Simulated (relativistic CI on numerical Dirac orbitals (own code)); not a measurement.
## Bk+: sensitivity of the levels to the model

Base calculation: Dirac-Coulomb-Breit CI, KLI orbitals optimised for each configuration, a model potential for QED, valence Slater integrals scaled by 0.85, P86 correlation energy added to each configuration.

Configurations in the expansion (outside the closed core [Rn]): 5f9 7s, 5f8 7s2, 5f9 7p, 5f9 6d, 5f10, 5f9 7d, 5f9 8s, 5f9 8p, 5f9 9s, 5f8 7s 8s, 5f8 8s2. The list is cut by size and lacks configurations that can hold low levels.

The lowest level and the first level of each name with at least 55 % of one term (blank where a level has no safe partner in the second run):

| Level | Base (cm⁻¹) | Shift (cm⁻¹) |
| --- | --- | --- |
| 5f9 7s 7H°_8 | 0.0 | 0.0 |
| 5f8 7s2 7F_6 | 1024.0 | -1850.0 |
| 5f8 7s2 7F_5 | 5836.0 | -2105.4 |
| 5f9 7s 7H°_7 | 6843.4 | -65.8 |
| 5f8 7s2 7F_3 | 8474.7 | -1792.4 |
| 5f8 7s2 7F_2 | 9017.6 | -1484.2 |
| 5f8 7s2 7F_1 | 10485.0 | -1799.6 |
| 5f8 7s2 7F_0 | 10741.2 | -1720.1 |
| 5f9 6d 7H°_8 | 13528.4 | -1044.6 |
| 5f9 7s 7H°_2 | 13919.0 | +572.8 |
| 5f9 7s 7F°_0 | 15187.8 | +1026.1 |
| 5f9 6d 7I°_9 | 15841.9 | -622.5 |
| 5f9 7s 5M°_11 | 19042.1 | +2360.2 |
| 5f9 6d 7K°_10 | 19123.6 | +43.1 |

Correlation outside the listed configurations is missing or only estimated: errors of thousands of cm⁻¹ between configurations and terms are usual at this charge. Rates and lifetimes follow the computed energies and can be off by large factors. The fine structure of a lone outer electron comes out too small, for d and f at times inverted, and misplaced configurations move strength between like terms. 3 of the 21 excited levels that our extract of the measured tables holds in this range could be paired (the sources list more); they are missed by 4195 cm⁻¹ on average and 6017 at most, and levels without a partner can miss by more. Some levels of the ground configuration have no partner and can miss by 10 % or more.

**Question.** One thing was changed in a second run, which moved the levels as shown. Which?
A. configuration mixing switched off
B. Slater integrals left unscaled
C. Breit term removed
D. QED terms removed
E. no correlation estimate

**Answer.** B. Slater integrals left unscaled. Scaling acts on the splittings between terms and on the mixing, and leaves the fine structure of pure LS terms nearly alone; in jj coupling it moves the levels of one term differently.

LS names give the leading component of a level, which can be under half, so a name can repeat, a term be missing and a line seem to break the LS rules.

Time and hardware: of two timed runs behind this, the shorter took 14 s of wall time and the longer 15 s, on one thread (processor not recorded).
